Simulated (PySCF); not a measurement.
Identify the unknown among the candidates.

All candidates are C5H9ClSSi.

| technique | computed result |
| --- | --- |
| 13C NMR | chemical shifts (computed TMS as zero) by class: 169.8 (1 C), 132.1 (1 C), 35.7 (1 C), 20.4 (1 C), 4.4 (1 C) ppm [GIAO PBE0/pcSseg-1] |
| UV, strongest line | among the 8 lowest singlet transitions: S2 at 5.66 eV (219 nm, f = 0.313) [TDDFT CAM-B3LYP/def2-SVPD] |
| NMR, other nuclei | isotropic shieldings of nuclei other than C and H, by class: 343 (1 Si), 456 (1 S), 918 (1 Cl) ppm [GIAO PBE0/pcSseg-1] |
| Dipole | 2.09 D [CAM-B3LYP/def2-SVPD] |
| UV, first state | lowest singlet excitation: 5.53 eV (224 nm, f = 0.001) [TDDFT CAM-B3LYP/def2-SVPD] |
| Triplet | lowest triplet excitation (Tamm–Dancoff): 3.98 eV [TDA CAM-B3LYP/def2-SVPD] |
| 1H NMR | chemical shifts (computed TMS as zero) by class: 5.48 (1 H), 2.28 (3 H), 2.20 (1 H), 2.09 (1 H), 0.57 (3 H) ppm [GIAO PBE0/pcSseg-1] |
| Polarisability | 119.4 au [CAM-B3LYP/def2-SVPD] |
| Rotational structure | rotational constants A, B, C: 2.526, 0.573, 0.547 GHz [GFN2-xTB] |

Gas-phase values; electronic properties from PySCF, density fitting. Levels stand in brackets. One conformer (not necessarily the lowest) at the GFN2-xTB geometry, without solvent, vibrations or thermal averaging. NMR values are class means; diastereotopic atoms form classes of their own.

**Question.** Which candidate is it?
A. `CSC1=C[Si@@](C)(Cl)C1`
B. `C=C/C=C(/C)S[SiH2]Cl`
C. `C#CCS[Si@H](Cl)CC`
D. `Cl[Si@H]1SCC12CCC2`

**Answer.** A. It is `CSC1=C[Si@@](C)(Cl)C1`. Numbering: `[CH3:1][S:2][C:3]1=[CH:4][Si@@:5]([CH3:6])([Cl:7])[CH2:8]1`. Its formula, C5H9ClSSi, gives 2 degrees of unsaturation: 1 ring and 1 π bond in the structure found. 5 carbons fall into 5 classes; from least to most shielded: fully substituted alkene carbon [C3] (169.8 ppm), alkene CH carbon [C4] (132.1 ppm), ring sp3 carbon bound to silicon [C8] (35.7 ppm), S-methyl carbon [C1] (20.4 ppm), Si-methyl carbon [C6] (4.4 ppm). Hydrogen classes from least to most shielded: 1 H on an alkene CH carbon, C4 (5.48 ppm), 3 H on an S-methyl carbon, C1 (2.28 ppm), 1 H on an sp3 carbon bound to silicon, C8 (2.20 ppm), 1 H on an sp3 carbon bound to silicon, C8 (2.09 ppm), 3 H on an Si-methyl carbon, C6 (0.57 ppm). The other shieldings belong to: 343 ppm, chlorine-bound silicon [Si5]; 456 ppm, sulfide sulfur [S2]; 918 ppm, silicon-bound chlorine [Cl7]. The optimised geometry has point group C1 and is an asymmetric top.

The others, at the same levels:
- `Cl[Si@H]1SCC12CCC2` fails: its computed 13C shifts are 46.5 (1 C), 42.2 (1 C), 34.5 (1 C), 33.2 (1 C), 16.2 (1 C) ppm, 1H shifts are 6.11 (1 H), 3.09 (1 H), 2.95 (1 H), 2.77 (1 H), 2.22 (1 H), 1.96 (1 H), 1.91 (1 H), 1.73 (1 H), 1.73 (1 H) ppm and lowest triplet excitation (Tamm–Dancoff) is 5.07 eV (against 3.98 eV).
- `C#CCS[Si@H](Cl)CC` fails: its computed 13C shifts are 84.3 (1 C), 81.3 (1 C), 19.9 (1 C), 13.1 (1 C), 9.1 (1 C) ppm, 1H shifts are 5.95 (1 H), 3.61 (1 H), 3.34 (1 H), 1.88 (1 H), 1.23 (3 H), 1.12 (1 H), 0.91 (1 H) ppm and lowest triplet excitation (Tamm–Dancoff) is 4.90 eV (against 3.98 eV).
- `C=C/C=C(/C)S[SiH2]Cl` fails: its computed 13C shifts are 143.6 (1 C), 143.2 (1 C), 139.6 (1 C), 126.6 (1 C), 33.4 (1 C) ppm, 1H shifts are 7.37 (1 H), 6.76 (1 H), 5.61 (1 H), 5.58 (1 H), 5.47 (2 H), 2.36 (3 H) ppm and lowest singlet excitation is 5.26 eV (236 nm, f = 0.254) (against 5.53 eV).

Each candidate is one conformer, not necessarily the lowest. The conformers computed, where there is a choice (atom-mapped SMILES and torsion angles):
- `[CH3:1][S:2][C:3]1=[CH:4][Si@@:5]([CH3:6])([Cl:7])[CH2:8]1`: C1–S2–C3–C4 1°
- `[CH:1]#[C:2][CH2:3][S:4][Si@H:5]([Cl:6])[CH2:7][CH3:8]`: C2–C3–S4–Si5 -64°, C3–S4–Si5–Cl6 -49°, S4–Si5–C7–C8 175°
- `[CH2:1]=[CH:2]/[CH:3]=[C:4](/[CH3:5])[S:6][SiH2:7][Cl:8]`: C1–C2–C3–C4 -176°, C3–C4–S6–Si7 81°, C4–S6–Si7–Cl8 56°

Wall time of the runs with 17 atoms in the input: PBE0/pcSseg-1 NMR shielding (4 runs), 45 to 86 s each; TDDFT CAM-B3LYP/def2-SVPD (4 runs), 1.8 to 2.5 min each. They ran on one thread of Arm Neoverse N1 or Arm Neoverse V1. Each time covers all that its run computed. The hosts were shared, so the times are rough.
